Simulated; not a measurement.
Consider the formal exchange of groups at a B–Si bond: `COB[SiH3]` + `BC` → `CBBOC` + SiH₄.

Program: an electronic-structure code. Geometries: PBE0-D4/def2-TZVP. ΔE: electronic, gas phase. CCSD(T)/CBS is the MP2 limit (def2-TZVPP, def2-QZVPP) plus CCSD(T) − MP2 in def2-TZVPP, frozen cores. This one scheme is used for every species. Functionals use def2-TZVPP. B3LYP here is the variant with VWN-RPA as its local correlation; programs differ in this. Each species was taken in one conformer, which may not be the lowest.

```tsv
level	ΔE (kcal/mol)	difference from CCSD(T)/CBS
LDA (SPW92)	0.5	-0.9
B97M-V	0.5	-0.9
B3LYP-D4	0.8	-0.6
CAM-B3LYP-D4	0.7	-0.7
PBE-QIDH	1.5	0.1
PBE	1.4	0.0
revPBE	1.8	0.4
B3LYP	1.3	-0.1
HF/def2-QZVPP	1.4	0.0
MP2/def2-QZVPP	1.4	0.0
CCSD(T)/CBS	1.4	0
```

Largest T1 diagnostic among the species: 0.014.

Leaving LDA and LC-ωPBE aside and taking each functional with its dispersion term where it has one, the values spread over 1.0 kcal/mol, from B97M-V to PBE-QIDH. LDA lies −1.0 kcal/mol from PBE without D4. At CCSD(T), def2-SVP lies −0.8 kcal/mol from the extrapolated value and def2-TZVPP −0.1 kcal/mol.

CCSD(T)/CBS has its own doubt, a few kJ/mol and more with outer-core shells, so smaller differences from it don't rank the levels.

Wall-clock times of runs on species here (5 to 13 atoms): PBE0-D4/def2-TZVPP single point (4 runs), 0.45 to 2.6 s each; CCSD(T)/def2-TZVPP single point (4 runs), 1 s to 3.2 min each. They ran on 2 to 4 threads of Arm Neoverse V1 or Intel Xeon Platinum 8488C (where recorded). Some hosts were shared, and the program was a development build.
